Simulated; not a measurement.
Start from `CC[SiH2][SnH3]` and change one atom or group to get `CC[SiH2][SbH2]`.

PBE0-D4/def2-TZVP geometries, multiplicity 1. Each molecule was computed in one conformer, which needn't be the lowest.

Elements past krypton have def2 core potentials.

| property | `CC[SiH2][SnH3]` |
| --- | --- |
| HOMO energy (PBE/def2-TZVPP) / eV | -6.59 |
| HOMO energy (ωB97M-V/def2-TZVPP) / eV | -9.64 |
| LUMO energy (B3LYP/def2-TZVPP) / eV | -0.20 |
| LUMO energy (ωB97M-V/def2-TZVPP) / eV | 1.54 |
| size of the dipole moment (B3LYP/def2-TZVPP) / D | 1.39 |
| size of the dipole moment (ωB97M-V/def2-TZVPP) / D | 1.36 |

(1) Give the same properties after the change, and the shifts. (Estimate.)

## Answers

(1) The calculation gave: 
```csv
property,`CC[SiH2][SbH2]`,shift
HOMO energy (PBE/def2-TZVPP) / eV,-6.02,0.57
HOMO energy (ωB97M-V/def2-TZVPP) / eV,-8.96,0.68
LUMO energy (B3LYP/def2-TZVPP) / eV,-0.51,-0.31
LUMO energy (ωB97M-V/def2-TZVPP) / eV,1.31,-0.23
size of the dipole moment (B3LYP/def2-TZVPP) / D,1.20,-0.19
size of the dipole moment (ωB97M-V/def2-TZVPP) / D,1.19,-0.17
```

With PBE0 the HOMO rises by 0.66 eV and the LUMO falls by 0.30 eV, so the gap narrows by about 0.96 eV. PBE moves the HOMO by 0.57 eV and ωB97M-V by 0.68 eV. Dipoles are sizes alone; their direction can turn.

B3LYP here is the variant with VWN-RPA as its local correlation; programs differ in this.

Spin–orbit coupling is left out; it splits and shifts lone-pair levels of the heavy atoms by tenths of an eV.

Positive LUMOs are unbound, so they and the gaps depend on the basis.

Wall times of runs on species here (13 to 14 atoms): PBE0-D4/def2-TZVPP single point (2 runs), 1.6 to 2.5 s each on 2 to 4 threads, plus one NVIDIA H100 GPU for one of the runs; PBE0-D4/def2-TZVP relaxation (2 runs), 16 to 33 s each on 2 to 4 threads, plus one NVIDIA H100 GPU for one of the runs. They ran on AMD EPYC 7R13 or Intel Xeon Platinum 8581C. The hosts and some GPUs were shared, and the program was a development build.
